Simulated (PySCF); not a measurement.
Trends in electronic spectra. Theory: TDDFT CAM-B3LYP/def2-SVPD, vertical, gas phase, core orbitals frozen in the response in PySCF. Geometries: PBE0-D3(BJ)/def2-SVP; one conformer of each isolated species. Triplets are in the Tamm–Dancoff approximation. Relativistic effects are left out although some hold elements past zinc. Ions are computed without counter-ions or solvent.

Problem. Rank by computed lowest singlet excitation energy, highest first.
A. `[GeH3][GeH2][GeH3]`
B. `FC[SiH2][PH3+]`
C. `[SiH3][Cu]<-[PH3]`
D. `CB1(C)NC=CC=N->1`
E. `PBC[SiH3]`

Solution. B (7.07 eV), A (6.87 eV), E (4.96 eV), C (4.37 eV), D (3.64 eV).

| SMILES | S1 (eV) | LUMO (eV) | first f ≥ 0.01 (nm) | HOMO (eV) | T1 (eV) | S1 mainly |
| --- | --- | --- | --- | --- | --- | --- |
| FC[SiH2][PH3+] | 7.07 | -4.60 | 154 | -15.27 | 6.57 | H→L (90%) |
| [H][Ge]([H])([GeH3])[GeH3] | 6.87 | 0.52 | 181 | -9.01 | 5.95 | H→L (56%) |
| [SiH3]CBP | 4.96 | -0.33 | 250 | -8.50 | 3.90 | H→L (89%) |
| [SiH3][Cu]<-[PH3] | 4.37 | -0.12 | 284 | -7.31 | 3.73 | H→L/L+1 (≥94%) |
| CB1(C)NC=CC=N->1 | 3.64 | -0.20 | 341 | -6.93 | 2.40 | H→L (99%) |

H and L stand for HOMO and LUMO. A slash joins orbitals within 0.01 eV of each other, whose weights are summed (≥ marks a lower bound).

- `FC[SiH2][PH3+]`: Löwdin shares by element: HOMO fluorine 30%, carbon 30%, silicon 21%, hydrogen 5% or more; LUMO silicon 36%, phosphorus 18%, hydrogen 15% or more (atoms not listed hold the other 31%).
- `[H][Ge]([H])([GeH3])[GeH3]`: Löwdin shares by element: HOMO germanium 76%, hydrogen 6% or more (atoms not listed hold the other 18%); LUMO germanium 59%, hydrogen 10% or more (atoms not listed hold the other 32%).
- `[SiH3]CBP`: Löwdin shares by element: HOMO phosphorus 61%, boron 16%, hydrogen 12% or more; LUMO boron 40%, phosphorus 19%, carbon 12%, silicon 9% (atoms not listed hold the other 20%).
- `[SiH3][Cu]<-[PH3]`: for S1 the Löwdin share of copper is 31% in HOMO and 40% in LUMO.
- `CB1(C)NC=CC=N->1`: Löwdin shares by element: HOMO carbon 32% or more, nitrogen 32% (atoms not listed hold the other 37%); LUMO carbon 46% or more, nitrogen 32% (atoms not listed hold the other 22%).

Time and hardware: 5 timed runs behind this (TDDFT CAM-B3LYP/def2-SVPD; inputs of 9 to 19 atoms) took 25 to 73 s of wall time each (median 46 s), on one thread of Arm Neoverse V2 (where recorded). Some hosts were shared with other jobs.
